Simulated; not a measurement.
The same substitution along the group O, S, Te.

Computed with an electronic-structure code on PBE0-D4/def2-TZVP structures; ΔE is electronic, products minus reactants. CBS: MP2 limit from def2 TZ/QZ plus the TZ coupled-cluster correction, frozen cores. This one scheme is used for every species. DFT in def2-TZVPP. def2 core potentials past Kr. For Te outer-core shells are correlated without core-valence functions, which leaves a few kJ/mol of doubt a bond. Each species was taken in one conformer, which may not be the lowest.

```
                                  reaction  CCSD(T)/CBS(def2) (kcal/mol)
        `C=C(N)O` + HCl → `C=C(O)Cl` + NH₃                           6.8
        `C=C(N)S` + HCl → `C=C(S)Cl` + NH₃                           3.4
`C=C(N)[TeH]` + HCl → `C=C(Cl)[TeH]` + NH₃                             ?
```

(1) Fill in the missing values. (Estimate.)

Largest T1 diagnostic: 0.012, for `C=C(N)S`.

## Answers

(1) The program gave: `C=C(N)[TeH]` + HCl → `C=C(Cl)[TeH]` + NH₃: +3.7 kcal/mol.

Wall-clock times of runs on species here: PBE0-D4/def2-TZVP vibrational analysis (7 runs), 1.5 s to 2.6 min each. They ran on 2 threads of various AMD EPYC, Arm Neoverse and Intel Xeon processors (where recorded). Some shared hosts; development build.
